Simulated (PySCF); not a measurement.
Electrostatic solvation of a mixed set.

All values: B3LYP/def2-SVPD (PySCF, non-relativistic), each on one gas-phase PBE0-D3(BJ)/def2-SVP geometry that isn't relaxed in the solvent. The solvent is an IEF-PCM continuum (Bondi radii, 1.10 Å for H, scaled by 1.2). Only the electrostatic response of the medium enters.

Problem. Order them by E(solvent) − E(gas) in water (ε = 78.36), most negative first (kJ/mol).
A. `[Cl:1][CH:2]([Cl:3])[CH2:4][O:5][c:6]1[n:7][cH:8][o:9][n:10]1` with Cl1–C2–C4–O5 -177°, C2–C4–O5–C6 -74°, C4–O5–C6–N7 5°
B. `[CH3:1][O:2]/[C:3]([CH3:4])=[CH:5]\[Cl:6]` with C1–O2–C3–C4 -178°
C. `[Cl:1][C@@H:2]1[CH2:3][CH2:4][O:5][CH2:6]1` with Cl1–C2–C3–C4 -105°, C2–C3–C4–O5 -35°, C3–C4–O5–C6 44°, C4–O5–C6–C2 -35°
D. `[Cl:1][CH2:2][CH:3]1[CH2:4][O:5][CH2:6]1` with Cl1–C2–C3–C4 -166°
E. `[Cl:1][CH2:2][C@H:3]1[CH2:4][CH2:5][O:6]1` with Cl1–C2–C3–C4 71°
F. `[CH3:1][O:2]/[C:3]([CH3:4])=[CH:5]/[Cl:6]` with C1–O2–C3–C4 180°

Solution. A (-34.9), D (-23.6), E (-20.1), C (-19.1), F (-14.6), B (-12.8).

```json
{"SMILES": "ClC(Cl)COc1ncon1", "charge": "0", "ΔE (kJ/mol)": "-34.9", "polarisation term (kJ/mol)": "-42.0", "HOMO shift (eV)": "+0.09", "dipole gas (D)": "2.99", "dipole solvent (D)": "4.18", "atoms": "14", "lowest singlet, gas (eV)": "5.91", "lowest singlet, solvent (eV)": "6.06"}
{"SMILES": "ClCC1COC1", "charge": "0", "ΔE (kJ/mol)": "-23.6", "polarisation term (kJ/mol)": "-28.2", "HOMO shift (eV)": "+0.11", "dipole gas (D)": "1.70", "dipole solvent (D)": "2.35", "atoms": "13", "lowest singlet, gas (eV)": "6.43", "lowest singlet, solvent (eV)": "6.59"}
{"SMILES": "ClC[C@H]1CCO1", "charge": "0", "ΔE (kJ/mol)": "-20.1", "polarisation term (kJ/mol)": "-23.0", "HOMO shift (eV)": "+0.10", "dipole gas (D)": "1.51", "dipole solvent (D)": "1.92", "atoms": "13", "lowest singlet, gas (eV)": "6.43", "lowest singlet, solvent (eV)": "6.36"}
{"SMILES": "Cl[C@@H]1CCOC1", "charge": "0", "ΔE (kJ/mol)": "-19.1", "polarisation term (kJ/mol)": "-22.1", "HOMO shift (eV)": "+0.09", "dipole gas (D)": "1.32", "dipole solvent (D)": "1.77", "atoms": "13", "lowest singlet, gas (eV)": "6.71", "lowest singlet, solvent (eV)": "6.70"}
{"SMILES": "CO/C(C)=C/Cl", "charge": "0", "ΔE (kJ/mol)": "-14.6", "polarisation term (kJ/mol)": "-16.7", "HOMO shift (eV)": "-0.02", "dipole gas (D)": "1.95", "dipole solvent (D)": "2.48", "atoms": "13", "lowest singlet, gas (eV)": "5.64", "lowest singlet, solvent (eV)": "5.61"}
{"SMILES": "CO/C(C)=C\\Cl", "charge": "0", "ΔE (kJ/mol)": "-12.8", "polarisation term (kJ/mol)": "-14.3", "HOMO shift (eV)": "-0.02", "dipole gas (D)": "1.10", "dipole solvent (D)": "1.41", "atoms": "13", "lowest singlet, gas (eV)": "5.60", "lowest singlet, solvent (eV)": "5.56"}
```

Over the 6 neutral species the correlation coefficient of ΔE with the squared gas-phase dipole is -0.85. The polarisation term is half the interaction of the solute with the induced surface charges. Singlets are vertical TDDFT energies (frozen core, non-equilibrium response), the lowest in each medium.

Run times: 12 timed runs behind this (TDDFT B3LYP/def2-SVPD; inputs of 13 to 14 atoms) needed 19 s to 2.4 min of wall time each (median 38 s), on one thread of Arm Neoverse V1 or Intel Xeon Platinum 8488C (where recorded). Some hosts were shared, so the times are rough.
